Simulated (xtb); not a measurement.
C₄H₁₁N, triplet, at the geometry of the source list (a higher spin typed on purpose: for a closed-shell molecule this is an excited state). Base run: GFN2-xTB (xtb).

The xtb input:
```
$ xtb mol.xyz --gfn 2 --uhf 2 --json

# file mol.xyz
16

C      0.08310000     1.16550000    -0.87060000
C     -0.08400000    -0.01460000     0.10120000
C     -0.45890000    -1.27650000    -0.67830000
C      1.22110000    -0.24270000     0.86620000
N     -1.13600000     0.22250000     1.08670000
H      0.87130000     0.95930000    -1.58990000
H      0.34270000     2.07280000    -0.32720000
H     -0.84220000     1.34360000    -1.41650000
H     -0.59770000    -2.10360000     0.01180000
H      0.32230000    -1.53320000    -1.38830000
H     -1.38770000    -1.12450000    -1.22350000
H      1.09430000    -1.06230000     1.56730000
H      1.49420000     0.64910000     1.42590000
H      2.02880000    -0.48300000     0.18060000
H     -0.92620000     1.05200000     1.63260000
H     -2.02520000     0.37560000     0.62220000
```

The base run was repeated with changes; each row names its change, and settings that it needs were set with it.

| change | ΔE vs base (mEh) | dipole (D) | G_solv (kcal/mol) | SCF cycles |
|---|---|---|---|---|
| base | 0.000 | 1.14 | - | 11 |
| alpb = water | -2.778 | 1.44 | -2.02 | 11 |
| acc = 0.1 | 0.000 | 1.14 | - | 12 |
| alpb = dmf | -7.673 | 1.33 | -4.91 | 11 |
| acc = 1000 | 0.005 | 1.14 | - | 7 |

ALPB and GBSA are two models with their own fitted parameters for each solvent, which aren't always the measured dielectric constant.
